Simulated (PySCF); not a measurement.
**Si2GeH6ClF**

Si2GeH6ClF is a small molecule, neutral, singlet. The structure, one conformer, was relaxed in the gas phase by PBE0-D3(BJ)/def2-SVP. No frequency run checks that it is a minimum.

SMILES: [F][Ge]([SiH3])([SiH3])[Cl]

```xyz
11

Ge    0.420   -0.161    0.590
Si   -0.896   -1.907   -0.369
Si    0.348    2.101   -0.172
Cl    2.491   -0.792    0.382
F     0.110   -0.152    2.314
H    -2.344   -1.657   -0.104
H    -0.469   -3.205    0.225
H    -0.641   -1.897   -1.840
H    -0.970    2.711    0.170
H     0.521    2.074   -1.655
H     1.462    2.856    0.468
```
Atom numbers follow the order of the file, from 1.

Shieldings: GIAO PBE0/pcSseg-2. Shifts are against computed references at the same level: H TMS (σ 31.24 ppm), Si TMS (σ 341.3 ppm). Core levels by delta-SCF with SCAN, pcX-2 on the ionised atom and pcseg-1 elsewhere, spin-free X2C (2p3/2 is the spin-free 2p value less a third of a first-order spin-orbit splitting); from the vacuum level, for chosen atoms.

Q: Give the shieldings and core levels atom by atom.

A: 
```tsv
atoms	bonded to	σ (ppm)	δ (ppm)	core level (eV)
Ge1	1 Cl + 1 F + 2 Si	1190.8	-	-
Si2 Si3	1 Ge + 3 H	435.5	-94.2	2p3/2 107.06
Cl4	1 Ge	857.6	-	2p3/2 205.39
F5	1 Ge	359.0	-	1s 691.01
H6 H7 H8	1 Si	27.40	3.85	-
H9 H10 H11	1 Si	27.39	3.85	-
```

Values are those of this one static structure, with the three H of a rotating XH3 group averaged; atoms that internal rotation interchanges would show their mean in an NMR spectrum.

Q: By CAM-B3LYP/def2-SVPD (TDDFT singlets, Tamm-Dancoff triplets, ionisation by delta-SCF), where does absorption start, and what does vertical ionisation take?

A: The lowest singlet lies at 5.82 eV (f 0.002), the strongest of the first 6 at 6.77 eV (f 0.669), the lowest triplet at 5.29 eV; vertical ionisation takes 9.91 eV.

Shieldings and excitations lack spin-orbit coupling, which matters at and next to atoms heavier than Zn.

Run times: 3 timed runs behind this (inputs of 11 atoms) took 20 to 92 s of wall time each, on one thread of Arm Neoverse V1. Among them: PBE0/pcSseg-2 NMR shielding, 56 s; TDDFT CAM-B3LYP/def2-SVPD, 92 s. The times give a sense of scale, and aren't a controlled comparison. The hosts were shared with other jobs, which can slow a run.
